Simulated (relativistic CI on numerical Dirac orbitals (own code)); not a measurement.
Hyperfine structure of Th LXXX, mass number 229

Computed by Dirac-Coulomb-Breit CI, orbitals from a KLI potential per configuration, model QED (radiative potential, 1s self-energy scaled to tabulated hydrogen-like ionisation energies), unscaled Slater integrals (own radial code, finite nucleus).

CI space (outside the closed core [Ne]): 3s, 3p, 3d, 4s, 4p, 4d, 4f, 5s, 5p, 5d, 5f, 5g, 6s, 6p, 6d. Levels of other configurations are missing.

Nuclear spin I = 5/2, μ = 0.46 μN, Q = 3.11 b (tables of Stone and Pyykkö). The electronic factors are computed for point nuclear moments, without core polarisation or the Bohr-Weisskopf and QED corrections.

```json
{"Level": "3s 2S_1/2", "E (Ry)": "0.000", "A (GHz)": "3156", "B (GHz)": ""}
{"Level": "3p 2P°_1/2", "E (Ry)": "16.204", "A (GHz)": "1091", "B (GHz)": ""}
{"Level": "3p 2P°_3/2", "E (Ry)": "87.164", "A (GHz)": "82.47", "B (GHz)": "2970"}
{"Level": "3d 2D_3/2", "E (Ry)": "104.643", "A (GHz)": "45.07", "B (GHz)": "551"}
{"Level": "3d 2D_5/2", "E (Ry)": "119.939", "A (GHz)": "17.2", "B (GHz)": "616"}
{"Level": "4s 2S_1/2", "E (Ry)": "388.612", "A (GHz)": "1289", "B (GHz)": ""}
{"Level": "4p 2P°_1/2", "E (Ry)": "395.247", "A (GHz)": "454.3", "B (GHz)": ""}
{"Level": "4p 2P°_3/2", "E (Ry)": "424.308", "A (GHz)": "35.06", "B (GHz)": "1280"}
```

Levels with J = 0, under 50 % of one LS term, or S terms without an open s electron are left out. Small factors come from cancelling terms and can be off by tens of per cent or more.

At this charge energies of transitions that change n are usually good to better than 1 %, and those within a shell (Δn = 0) to a few per cent.

Task: Give the hyperfine levels of 3s 2S_1/2 relative to its centre of gravity.

Result: With K = F(F + 1) − I(I + 1) − J(J + 1), E = AK/2: F = 2: -5523, F = 3: 3945 GHz.

Timing: the run behind this needed 0.62 s (wall time) on one thread (processor not recorded).
